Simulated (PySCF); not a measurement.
Atomic charges by several schemes

Species: C8H14Si.
Geometry (GFN2-xTB, Å), atoms numbered from 1 in this order:
```
atom  x, y, z in Å
C1     2.7212    0.6967   -2.2478
C2     2.0028   -0.2358   -1.6267
C3     1.3962   -0.0354   -0.3345
C4     0.6649   -0.9150    0.3659
C5     0.3424   -2.3028   -0.0974
C6     0.0456   -0.5187    1.6634
Si7   -1.7856    0.0032    1.4334
C8    -1.8390    1.3937    0.1672
C9    -2.5685    2.4934    0.2727
H10    3.1612    0.5282   -3.2155
H11    2.8927    1.6648   -1.8060
H12    1.8505   -1.1912   -2.1095
H13    1.5619    0.9452    0.0972
H14   -0.6615   -2.3289   -0.5239
H15    1.0425   -2.6555   -0.8487
H16    0.3613   -2.9959    0.7426
H17    0.0895   -1.3449    2.3733
H18    0.5926    0.3175    2.1006
H19   -2.5655   -1.1439    0.9448
H20   -2.3184    0.4387    2.7294
H21   -1.2186    1.2751   -0.7146
H22   -3.2032    2.6724    1.1258
H23   -2.5697    3.2661   -0.4818
```

Density: PBE0/pcSseg-1 (PySCF); schemes: Mulliken, IAO, Hirshfeld and ESP-fitted. One conformer (not necessarily the lowest) at the GFN2-xTB geometry, without solvent, vibrations or thermal averaging. GFN2-xTB frequencies show an imaginary mode (59i cm⁻¹), so this geometry is no minimum at that level.

Problem. Tabulate the Mulliken, IAO, Hirshfeld and ESP-fitted charges.

Solution. In e; atoms taken as equivalent share a row and are averaged (×n: the atom named and its like, n in all):

```csv
atom,environment,Mulliken,IAO,Hirshfeld,ESP-fitted
C1,terminal =CH2 carbon,-0.150,-0.327,-0.109,-0.506
C2,alkene CH carbon,-0.184,-0.135,-0.050,+0.002
C3,alkene CH carbon,-0.022,-0.188,-0.068,-0.374
C4,fully substituted alkene carbon,-0.420,+0.033,+0.020,+0.307
C5,allylic carbon,-0.152,-0.426,-0.116,-0.547
C6,sp3 carbon bound to silicon,-0.411,-0.531,-0.155,-0.610
Si7,SiH2 silicon,+0.685,+0.759,+0.340,+0.585
C8,alkene CH carbon,-0.490,-0.421,-0.139,-0.322
C9,terminal =CH2 carbon,-0.150,-0.276,-0.085,-0.350
H10,vinylic hydrogen,+0.110,+0.150,+0.043,+0.185
H11,vinylic hydrogen,+0.107,+0.143,+0.042,+0.202
H12,vinylic hydrogen,+0.098,+0.140,+0.044,+0.137
H13,vinylic hydrogen,+0.076,+0.134,+0.040,+0.191
H14/H15/H16,methyl hydrogen,+0.130,+0.149,+0.046,+0.162
H17/H18,methylene hydrogen,+0.147,+0.151,+0.043,+0.173
H19/H20,Si–H hydrogen,-0.082,-0.127,-0.080,-0.130
H21,vinylic hydrogen,+0.151,+0.157,+0.038,+0.190
H22,vinylic hydrogen,+0.113,+0.142,+0.044,+0.167
H23,vinylic hydrogen,+0.118,+0.149,+0.048,+0.170
```

Mean size of the charges over all atoms: ESP-fitted 0.258 e, IAO 0.222 e, Mulliken 0.186 e, Hirshfeld 0.077 e. Each set sums to the total charge, 0, to within 0.001 e. The Hirshfeld scheme weights the molecular density at each point by an atom's share of the summed free-atom densities.

Lowest charge. The schemes don't all agree: Mulliken C8 (-0.490); IAO C6 (-0.531); Hirshfeld C6 (-0.155); ESP-fitted C6 (-0.610).

Highest charge. All schemes agree: Mulliken Si7 (+0.685); IAO Si7 (+0.759); Hirshfeld Si7 (+0.340); ESP-fitted Si7 (+0.585).

Problem. How many electrons does the Hirshfeld scheme count on C5?

Solution. Z − q = 6 − (-0.116) = 6.116.

Problem. Sum the charges by element, for elements with more than one atom.

Solution. 
```tsv
element	atoms	Mulliken	IAO	Hirshfeld	ESP-fitted
C	8	-1.979	-2.270	-0.701	-2.401
H	14	+1.294	+1.511	+0.361	+1.816
```

Problem. How closely do the schemes follow one another over all atoms?

Solution. Correlation coefficient and root-mean-square difference: IAO with Hirshfeld 0.98, 0.178 e; IAO with ESP-fitted 0.94, 0.102 e; Hirshfeld with ESP-fitted 0.89, 0.219 e; Mulliken with IAO 0.88, 0.131 e; Mulliken with Hirshfeld 0.87, 0.163 e; Mulliken with ESP-fitted 0.69, 0.222 e.

The PBE0/pcSseg-1 NMR shielding run behind this (23 atoms in its input) took 38 s (wall time) on one thread of Intel Xeon 6975P-C, with a peak memory of 0.96 GiB. The host was shared with other jobs, which can slow a run.
